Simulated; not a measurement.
## Appearance energy of a fragment ion: C2ClF5 → [CF3]+ + CClF2 + e⁻

Species: C2ClF5 (chloropentafluoroethane) `FC(F)(F)C(F)(F)Cl`, singlet; [CF3]+ `F[C+](F)F`, singlet; CClF2 (chlorodifluoromethyl radical) `F[C](F)Cl`, doublet. 

Shapes, held fixed at every level: PBE0-D4/def2-TZVP. Programs: an electronic-structure code. Electronic energies: no zero-point or thermal term.

| level | kind | ΔE (eV) | core time (sum over the molecules) |
| --- | --- | --- | --- |
| HF/def2-TZVPP | Hartree–Fock | +11.60 | – |
| BHLYP-D4/def2-TZVPP | global hybrid | +12.95 | 19 s |
| PBE0-D4/def2-TZVPP | global hybrid | +12.87 | 21 s |
| r2SCAN0-D4/def2-TZVPP | global hybrid | +12.90 | 28 s |
| wB97M-V/def2-TZVPP | range-separated hybrid | +13.01 | 59 s |
| wB97X-V/def2-TZVPP | range-separated hybrid | +13.03 | 38 s |
| B2PLYP/def2-TZVPP | double hybrid | +12.78 | 32 s |
| MP2/def2-TZVPP | perturbation theory | +13.00 | – |

MP2/def2-TZVPP gives ΔE = +13.00 eV; the levels span +11.60 to +13.03. The median of the levels is +12.93. No measured value is set beside it here. Open shells run unrestricted unless RO is named. The onset seen in experiment also holds zero-point changes and kinetic shifts. Core time is wall time times threads, on shared x86 and Arm servers, and rough.

Run times: 24 timed runs behind this (inputs of 4 to 8 atoms) needed 1.4 s to 2 min of wall time each (median 6 s), on 2 threads of AMD EPYC 7R13 (where recorded), plus one NVIDIA H100 GPU for one of the runs. Some hosts and some GPUs were shared, so the times are rough. The program was a development build.
